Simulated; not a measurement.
`N[CH]([SiH3])[SnH3]` + `BNC` → `BN(C)[SiH3]` + `N[CH2][SnH3]` at 600 K and 1 bar (ligand exchange at the Si–C bond).

Computed with an electronic-structure code on PBE0-D4/def2-TZVP structures; ΔE is electronic, products minus reactants. CCSD(T)/CBS adds triple-zeta CCSD(T) − MP2 to the extrapolated MP2 energy (def2 sets, frozen cores). def2 core potentials past Kr. For Sn outer-core shells are correlated without core-valence functions, which leaves a few kJ/mol of doubt a bond. Each species was taken in one conformer, which may not be the lowest.

```
              species  CCSD(T)/CBS energy (Eh)  H − E (kJ/mol)  S (J/(mol·K))
`N[CH]([SiH3])[SnH3]`               -601.23040           308.4          492.2
                `BNC`               -121.18426           242.2          328.7
        `BN(C)[SiH3]`               -411.47782           300.3          413.5
       `N[CH2][SnH3]`               -310.95215           249.1          404.9
```

H − E and S are ideal-gas, rigid-rotor, harmonic terms from PBE0-D4/def2-TZVP, for one conformer and one mirror image of each species. 1 Eh = 2625.50 kJ/mol, R = 8.31446 J/(mol·K).

By hand: ΔE, ΔH, ΔS and ΔG.

ΔE = (-411.47782) + (-310.95215) − (-601.23040) − (-121.18426) = -0.01531 Eh = -40.2 kJ/mol. Δ(H − E) = 300.3 + 249.1 − 308.4 − 242.2 = -1.2, so ΔH = -41.4 kJ/mol. ΔS = 413.5 + 404.9 − 492.2 − 328.7 = -2.5 J/(mol·K). ΔG = -41.4 − 600 × (-2.5)/1000 = -39.9 kJ/mol.

By hand: the equilibrium constant, and the temperature at which ΔG would vanish if ΔH and ΔS stayed fixed.

log₁₀ K = −ΔG/(RT ln 10) = 3.5. ΔG = 0 at ΔH/ΔS = 16560 K, far beyond where these terms or the molecules hold.

The number of gas molecules stays the same, so ΔS is small and ΔH decides. A doubt of 5 kJ/mol in ΔE shifts log₁₀ K by 0.4 here. Other conformers and mirror images would add mixing entropy, several J/(mol·K) or more a flexible species. These are equilibria of isolated gas molecules and say nothing of rates. Largest T1 diagnostic: 0.012 (customary marks: 0.02 for closed shells, 0.045 for open ones).

Wall-clock times of runs on species here (9 to 13 atoms): PBE0-D4/def2-TZVP relaxation (4 runs), 4.7 to 52 s each; PBE0-D4/def2-TZVP vibrational analysis (4 runs), 28 s to 3.8 min each. They ran on 2 to 4 threads of Arm Neoverse V2 (where recorded). Some hosts were shared, so the times are rough. The program was a development build.
